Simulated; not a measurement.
Start from `CSB(C)Br` and change one atom or group to get `CB(Cl)Br`.

PBE0-D4/def2-TZVP geometries, multiplicity 1. Each molecule was computed in one conformer, which needn't be the lowest.

Scalar relativity is left out up to krypton.

```json
{"property": "HOMO energy (B3LYP/def2-TZVPP) / eV", "`CSB(C)Br`": "-7.33"}
{"property": "LUMO energy (ωB97M-V/def2-TZVPP) / eV", "`CSB(C)Br`": "1.18"}
{"property": "LUMO energy (B3LYP/def2-TZVPP) / eV", "`CSB(C)Br`": "-0.99"}
{"property": "HOMO–LUMO gap (PBE/def2-TZVPP) / eV", "`CSB(C)Br`": "4.69"}
{"property": "HOMO energy (ωB97M-V/def2-TZVPP) / eV", "`CSB(C)Br`": "-9.71"}
{"property": "HOMO–LUMO gap (B3LYP/def2-TZVPP) / eV", "`CSB(C)Br`": "6.34"}
```

Give the same properties after the change, and the shifts. (An estimate is asked.)

The calculation gave: 
```csv
property,`CB(Cl)Br`,shift
HOMO energy (B3LYP/def2-TZVPP) / eV,-8.11,-0.78
LUMO energy (ωB97M-V/def2-TZVPP) / eV,0.69,-0.49
LUMO energy (B3LYP/def2-TZVPP) / eV,-1.56,-0.57
HOMO–LUMO gap (PBE/def2-TZVPP) / eV,4.75,0.06
HOMO energy (ωB97M-V/def2-TZVPP) / eV,-10.61,-0.90
HOMO–LUMO gap (B3LYP/def2-TZVPP) / eV,6.54,0.20
```

With PBE0 the HOMO falls by 0.82 eV and the LUMO falls by 0.56 eV, so the gap widens by about 0.26 eV. PBE moves the HOMO by -0.67 eV and ωB97M-V by -0.90 eV.

B3LYP here is the variant with VWN-RPA as its local correlation; programs differ in this.

Spin–orbit coupling is left out; it splits and shifts lone-pair levels of the heavy atoms by tenths of an eV.

Positive LUMOs are unbound, so they and the gaps depend on the basis.

Wall times of runs on species here (7 to 11 atoms): PBE0-D4/def2-TZVPP single point (2 runs), 3.4 to 4.9 s each on 2 to 4 threads; B97M-V/def2-TZVPP single point, 13 s on 2 threads; wB97M-V/def2-TZVPP single point (2 runs), 12 to 16 s each on 2 to 4 threads; PBE0-D4/def2-TZVP relaxation (2 runs), 25 to 39 s each on 2 to 4 threads; PBE0-D4/def2-TZVP vibrational analysis, 3.1 min on 2 threads. The processor was Arm Neoverse V2 (where recorded). Some hosts were shared with other jobs. The program was a development build.
